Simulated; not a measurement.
A structure relaxed at PBE0-D4/def2-TZVP, charge 0, multiplicity 1:

| atom | x (Å) | y (Å) | z (Å) |
| --- | --- | --- | --- |
| C1 | 0.055 | -0.427 | 1.499 |
| C2 | 0.088 | -0.489 | -0.012 |
| C3 | 0.560 | 0.806 | -0.693 |
| O4 | -0.630 | 1.518 | -1.032 |
| Sb5 | -1.831 | -0.073 | -0.961 |
| H6 | -0.430 | -1.304 | 1.935 |
| H7 | 1.072 | -0.377 | 1.904 |
| H8 | -0.478 | 0.461 | 1.853 |
| H9 | 0.597 | -1.383 | -0.370 |
| H10 | 1.132 | 0.575 | -1.603 |
| H11 | 1.188 | 1.430 | -0.044 |
| H12 | -1.322 | -0.736 | -2.475 |

Problem. Give its formula and SMILES.

Solution. C3H7OSb, `C[CH]1C[O][SbH]1`.

Problem. Summarise the bond lengths by kind.

Solution. 2 × C–C 1.513 to 1.537 Å; 6 × C–H 1.090 to 1.099 Å; 1 × C–Sb 2.181 Å; 1 × C–O 1.427 Å; 1 × O–Sb 1.996 Å; 1 × H–Sb 1.729 Å.

All numbers were calculated with an electronic-structure code.

Wall-clock time of a run on this molecule (12 atoms): PBE0-D4/def2-TZVP relaxation, 31 s. It ran on 4 threads of Intel Xeon 6975P-C. The host was shared, and the program was a development build.
